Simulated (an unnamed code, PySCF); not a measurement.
Complex: HF (SMILES F) (first 2 atoms) with H4OSi (SMILES O[SiH3]); geometry from B3LYP-D3(BJ)/def2-TZVP, rigid monomers moved along the line of their centres of mass till H2···O3 is 3.02 Å.
(charge 0, multiplicity 1):
```xyz
8

F      1.011    -1.028     0.190
H      0.841    -0.834     1.096
O     -0.006     0.017     3.867
Si    -1.209     1.040     4.414
H      0.547    -0.440     4.506
H     -2.180     0.292     5.243
H     -1.846     1.564     3.194
H     -0.623     2.132     5.223
```

Monomers are frozen at their geometry in the pair; levels with a basis set take the counterpoise correction. Rows marked so take none.

Frozen-core correlation. CBS(a, b) extrapolates the correlation energy as X⁻³ and adds the Hartree–Fock energy of set b. Rows in 3-21G carry no dispersion term and start afresh at each structure.

Programs: unnamed code (Gaussian orbitals); PySCF for 3-21G rows. Each number belongs to the level named beside it.

### Question
What is the computed interaction energy (B3LYP/3-21G (no counterpoise))?

### Answer
-14 kJ/mol

The unnamed code is a first-principles code.
